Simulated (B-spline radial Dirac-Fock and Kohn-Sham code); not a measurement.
No²⁺ 4s: cross section and angular parameters

System: nobelium as No²⁺, configuration [Rn] 5f14; threshold 2086.4 eV (orbital energy of the model). Model: Dirac-Hartree-Slater photoionisation with a Latter tail; cross sections with all multipoles, angular parameters from the dipole term and its interference with E2. Program: a radial atomic solver.

| hν (eV) | σ (kb) | β | γ |
| --- | --- | --- | --- |
| 2330 | 15.2 | 1.086 | 1.113 |
| 2350 | 15.0 | 1.095 | 1.120 |
| 2940 | 11.6 | 1.272 | 1.141 |
| 5414.7 | 5.04 | 1.542 | 0.844 |
| 6880 | 3.52 | 1.605 | 0.642 |
| 8047.8 | 2.74 | 1.636 | 0.494 |
| 8160 | ? | ? | ? |
| 9900 | 1.92 | 1.668 | 0.291 |
| 12000 | 1.38 | 1.695 | 0.115 |
| 14000 | 1.05 | 1.713 | -0.010 |

Q: Give the values at 8160 eV.

A: σ = 2.67 kb, β = 1.638, γ = 0.481.

Values without a named source are computed, but for edge energies of neutral atoms, which are taken from tables.
